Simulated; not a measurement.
Reactions of C4H8O3 (`COCCOC=O`).

Computed with an electronic-structure code on PBE0-D4/def2-TZVP structures; ΔE is electronic, products minus reactants. CBS: MP2 limit from def2 TZ/QZ plus the TZ coupled-cluster correction, frozen cores. This one scheme is used for every species, atoms too. Functionals use def2-TZVPP. No spin–orbit coupling; open shells (•) take unrestricted orbitals. Spin–orbit coupling would lower the free atoms: a little for C, O. One conformer a species, not always the lowest.

```json
{"reaction": "`COCCOC=O` + `CB(C)O` → `CB(C)OC=O` + `COCCO`", "CCSD(T)/CBS(def2) (kJ/mol)": "35"}
{"reaction": "`COCCOC=O` → 4 C• + 8 H• + 3 O•", "CCSD(T)/CBS(def2) (kJ/mol)": "?"}
{"reaction": "`COCCOC=O` + H–F → `COCF` + `COC=O`", "CCSD(T)/CBS(def2) (kJ/mol)": "26"}
{"reaction": "`COCCOC=O` + CH₃NH₂ → `CNCOC` + `COC=O`", "CCSD(T)/CBS(def2) (kJ/mol)": "8"}
```

(1) Fill in the missing values. (Best estimate.)

Largest T1 diagnostic: 0.015, for `COC=O`.

## Answers

(1) Computed: `COCCOC=O` → 4 C• + 8 H• + 3 O•: +6124.4 kJ/mol.

Wall times of runs on species here: PBE0-D4/def2-TZVP vibrational analysis (7 runs), 1.2 s to 3.7 min each. They ran on 2 to 4 threads of Arm Neoverse V1 or Arm Neoverse V2 (where recorded). Some shared hosts; development build.
